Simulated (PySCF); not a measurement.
Diatomics of Mg with the halogens

PBE0 with double-zeta basis sets in PySCF, for the lowest determinant that a PBE0 search found; no spin–orbit coupling. De refers to high-spin ground-configuration atoms. A positive dipole means M(−)Mg(+).

```
 M               basis  state (unpaired electrons)  Re (Å)  ωe (cm⁻¹)  De (eV)  μ (D)
 F          x2c-SVPall               doublet (σ ↑)   1.768        722     4.47   3.13
Cl            def2-SVP               doublet (σ ↑)   2.231        464     3.39   3.23
Br  cc-pVDZ/cc-pVDZ-PP               doublet (σ ↑)   2.380        364     2.82   3.34
 I            def2-SVP               doublet (σ ↑)   2.612        304     2.29   3.27
At            def2-SVP               doublet (σ ↑)   2.703        279     2.04   3.00
```

Q: By what factor does the harmonic wavenumber vary along the series?

A: At PBE0 it runs from 279 cm⁻¹ (MgAt) to 722 cm⁻¹ (MgF), a factor of 2.59.

The rows differ in basis set, which adds steps of its own.

Relativity is treated differently too: F spin-free X2C; Cl no relativity; Br scalar-relativistic core potentials; I scalar-relativistic core potentials; At scalar-relativistic core potentials.

Down a group bonds as a rule get longer and wavenumbers fall, partly through the reduced mass; this series shows no clear exception.

These are scalar-relativistic numbers at best; spin–orbit coupling would shift them, the dissociation energy most. States were picked by a PBE0 search and need not be the measured ground states.
